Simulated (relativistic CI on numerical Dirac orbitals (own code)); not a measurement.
Ra36+: sensitivity of the levels to the model

Base calculation: Dirac-Coulomb-Breit CI, orbitals from a KLI potential per configuration, a model potential for QED, unscaled Slater integrals.

Configurations in the expansion (outside the closed core [Ar] 3d10 4p6 4d10): 4s2 4f6, 4s2 4f5 5s, 4s2 4f5 5p, 4s 4f7, 4s2 4f5 6s. Levels of other configurations are missing.

Variants: (1) only the first 3 configurations; (2) one mean potential for all configurations. Shifts of the energy above 4s2 4f6 5D_0, in cm⁻¹, for the lowest level and the first level of each name with at least 55 % of one term (blank where a level changes its place among those of its configuration and J or its character, or is not in the variant):

| Level | Base | Δ(1) | Δ(2) |
| --- | --- | --- | --- |
| 4s2 4f6 5D_0 | 0.0 | 0.0 | 0.0 |
| 4s2 4f6 7F_2 | 82699.6 | 0.0 | -902.1 |
| 4s2 4f6 7F_3 | 103474.0 | 0.0 | -937.6 |
| 4s2 4f6 7F_0 | 123503.3 | 0.0 | -1026.3 |
| 4s2 4f6 3O_11 | 273870.1 | 0.0 | -1103.7 |
| 4s2 4f6 3O_12 | 278453.1 | 0.0 | -1105.1 |

At this charge energies of transitions that change n are usually good to better than 1 %, and those within a shell (Δn = 0) to a few per cent. Terms inside the open d or f shell come out 10 to 20 % too wide with unscaled integrals.

Ionisation energy from the two ground configurations alone: base 1527.91 eV. The NIST ASD value (theoretical) is 1530 eV.

LS names give the leading component of a level, which can be under half, so a name can repeat, a term be missing and a line seem to break the LS rules.

Run times: 3 timed runs behind this needed 1.8 to 2.5 s of wall time each, on one thread (processor not recorded).
